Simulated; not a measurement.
Results of a calculation; reference values are marked as such.
How relativity changes the ionisation of neutral lawrencium ([Rn] 5f14 7s2 7p1) to Lr+ ([Rn] 5f14 7s2). Spin-unpolarised spherical Kohn-Sham, BLYP, point nucleus unless stated (finite: rms radius 5.9465 fm), a radial shooting solver on a logarithmic mesh with Libxc functionals. A level marked "c x" has the speed of light scaled by that factor and shares open shells by 2j + 1; other Dirac levels either fill j = l - 1/2 first or share by 2j + 1.

non-rel.: E(Lr) (hartree) -33563.9202; E(Lr+) (hartree) -33563.7683; IE (eV) 4.135; HOMO 7p; <r> HOMO (bohr) 5.161
scalar-rel.: E(Lr) (hartree) -37550.7014; E(Lr+) (hartree) -37550.5632; IE (eV) 3.763; HOMO 7p; <r> HOMO (bohr) 5.300
scalar-rel., finite nucleus: E(Lr) (hartree) -37493.4157; E(Lr+) (hartree) -37493.2771; IE (eV) 3.772; HOMO 7p; <r> HOMO (bohr) 5.292
Dirac, 2j+1 shares: E(Lr) (hartree) -37787.0416; E(Lr+) (hartree) -37786.8977; IE (eV) 3.913; HOMO 7p3/2; <r> HOMO (bohr) 5.656
Dirac, low j first: E(Lr) (hartree) -37787.0670; E(Lr+) (hartree) -37786.8977; IE (eV) 4.606; HOMO 7p1/2; <r> HOMO (bohr) 4.530
Dirac, 2j+1 shares, finite nucleus: E(Lr) (hartree) -37727.9812; E(Lr+) (hartree) -37727.8371; IE (eV) 3.922; HOMO 7p3/2; <r> HOMO (bohr) 5.647
Dirac, c x 1.5: E(Lr) (hartree) -35077.7531; E(Lr+) (hartree) -35077.6049; IE (eV) 4.033; HOMO 7p3/2; <r> HOMO (bohr) 5.316
Dirac, c x 3: E(Lr) (hartree) -33907.1262; E(Lr+) (hartree) -33906.9752; IE (eV) 4.110; HOMO 7p3/2; <r> HOMO (bohr) 5.194
Dirac, c x 10: E(Lr) (hartree) -33593.9961; E(Lr+) (hartree) -33593.8443; IE (eV) 4.132; HOMO 7p3/2; <r> HOMO (bohr) 5.164

NIST Atomic Spectra Database: 4.96 eV (measured). The relativistic part of the total energy of Lr is -4164 hartree (Dirac, 2j+1 shares, finite nucleus), 12 % of the non-relativistic value. Spin polarisation and multiplet splitting of open shells are left out at every level.

Beside tabulated values, note that relativity, absent from the non-relativistic runs, is large for the heavy elements, and spin-unpolarised runs miss the spin-polarisation part of the exchange energy of open shells, and scalar-relativistic runs lack spin-orbit coupling.

Time and hardware: 18 timed runs behind this took 0.19 to 0.37 s of wall time each (median 0.29 s), on one thread (processor not recorded).
